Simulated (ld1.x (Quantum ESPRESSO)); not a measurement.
**Plane-wave convergence, TM potential for silver (Ag)**

| Property | Result |
| --- | --- |
| Element | silver (Ag) |
| Generator | ld1.x (Quantum ESPRESSO) 7.5 |
| Type | norm-conserving Troullier–Martins (Kleinman–Bylander form) |
| Functional | PBE |
| Relativity | scalar-relativistic |
| Frozen core | [Ar] 3d10 |
| Valence charge | 19 |
| Reference configuration | 4s2 4p6 4d10 5s1 5p0 |
| Partial waves | 4s (bound): rc 1.00 bohr; 4p (bound): rc 1.30 bohr; 4d (bound): rc 1.40 bohr |
| Local potential | the d channel |
| Core correction | Bessel-smoothed model core inside 0.95 bohr |

Occupied shells without a wave of their own: 5s. They enter only through the test configuration that unscreens the potential, and ld1.x also counts them in the model core charge.

The pseudo-atom Hamiltonian at the reference potential is diagonalised in spherical Bessel functions j_l(qr) that vanish at 20 bohr, with q² up to the cutoff. All-electron valence levels (Ry): 4s -6.9861, 5s -0.3237, 4p -4.3046, 5p -0.0541, 4d -0.5471.

Task: How do the lowest levels (Ry) of each channel move with the cutoff, and are there ghosts?

Result:

```json
{"cutoff (Ry)": "8", "s #1": "-5.9074", "s #2": "-0.2472", "s #3": "0.0170", "p #1": "-2.3619", "p #2": "-0.0136", "d #1": "0.0574", "f #1": "0.1106", "Σ f·Δε (mRy)": "19936.5"}
{"cutoff (Ry)": "21", "s #1": "-6.1686", "s #2": "-0.2712", "s #3": "0.0143", "p #1": "-4.1551", "p #2": "-0.0491", "d #1": "-0.1251", "f #1": "0.1106", "Σ f·Δε (mRy)": "6806.2"}
{"cutoff (Ry)": "50", "s #1": "-6.9134", "s #2": "-0.3188", "s #3": "0.0097", "p #1": "-4.2923", "p #2": "-0.0546", "d #1": "-0.5283", "f #1": "0.1106", "Σ f·Δε (mRy)": "413.0"}
{"cutoff (Ry)": "90", "s #1": "-6.9484", "s #2": "-0.3218", "s #3": "0.0094", "p #1": "-4.3040", "p #2": "-0.0547", "d #1": "-0.5469", "f #1": "0.1106", "Σ f·Δε (mRy)": "83.4"}
{"cutoff (Ry)": "180", "s #1": "-6.9842", "s #2": "-0.3251", "s #3": "0.0091", "p #1": "-4.3045", "p #2": "-0.0547", "d #1": "-0.5470", "f #1": "0.1106", "Σ f·Δε (mRy)": "4.3"}
{"cutoff (Ry)": "350", "s #1": "-6.9862", "s #2": "-0.3253", "s #3": "0.0091", "p #1": "-4.3046", "p #2": "-0.0547", "d #1": "-0.5470", "f #1": "0.1106", "Σ f·Δε (mRy)": "0.1"}
{"cutoff (Ry)": "400", "s #1": "-6.9862", "s #2": "-0.3253", "s #3": "0.0091", "p #1": "-4.3046", "p #2": "-0.0547", "d #1": "-0.5470", "f #1": "0.1106", "Σ f·Δε (mRy)": "0.0"}
```

Result: no extra level below or beside the all-electron valence levels (s, p, d, f tested); 10 mRy is reached at 140 Ry and 1 mRy at 260 Ry.

ld1.x takes every shell without a wave as core, so the model core holds the 5s electrons as well and exchange and correlation see them twice. This cancels in the reference configuration, but the file is broken for other ones, and its errors say nothing about a proper core correction. Its largest configuration-test error is -489 meV.

Time and hardware: the calculation behind this took 1.3 s on one thread (processor not recorded).
